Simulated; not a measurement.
Fractional charge and spin in the 6s shell of protactinium: the spin-up occupation runs from 0 to 1 and the spin-down occupation from 0 to 1; the fullest corner is Pa3+, [Xe] 4f14 5d10 5f(up 1, down 1) 6p6 6s(up 1, down 1). Calculated with a radial shooting solver on a logarithmic mesh with Libxc functionals: scalar-relativistic Kohn-Sham, r2SCAN, spin-polarised, spherical densities, finite nucleus; meta-GGA in the generalised Kohn-Sham scheme; Fermi nuclear charge, rms radius of each element as measured or else 0.836 A^(1/3) + 0.57 fm. Energy (eV) above the fullest corner. The planes named below are the two flat planes that join the four corners, with an edge along up + down = one added electron.

| down \ up | 0 | 0.25 | 0.5 | 0.75 | 1 |
|---|---|---|---|---|---|
| 0 | 163.902 | 140.427 | 117.760 | 95.899 | 74.842 |
| 0.25 | 140.427 | 117.869 | 96.109 | 75.147 | 54.978 |
| 0.5 | 117.760 | 96.109 | 75.248 | 55.175 | 35.887 |
| 0.75 | 95.899 | 75.147 | 55.175 | 35.982 | 17.562 |
| 1 | 74.842 | 54.978 | 35.887 | 17.562 | 0.000 |

Corners above the fullest one (they belong to Pa4+ and the next ion): (up 1, down 0) 74.842 eV, (up 0, down 1) 74.842 eV, (up 0, down 0) 163.90 eV. With half an added electron in each spin the energy lies 0.407 eV from the planes, and with half an added electron in spin up alone -1.611 eV. The planes are only a guide here: the flat-plane condition holds for ground states with one frontier orbital, while this shell lies below other occupied shells, so the corners above the fullest one are inner-hole states and not the ground states of those ions.

Time and hardware: 15 timed runs behind this took 0.35 to 5.5 s of wall time each (median 0.36 s), on one thread (processor not recorded).
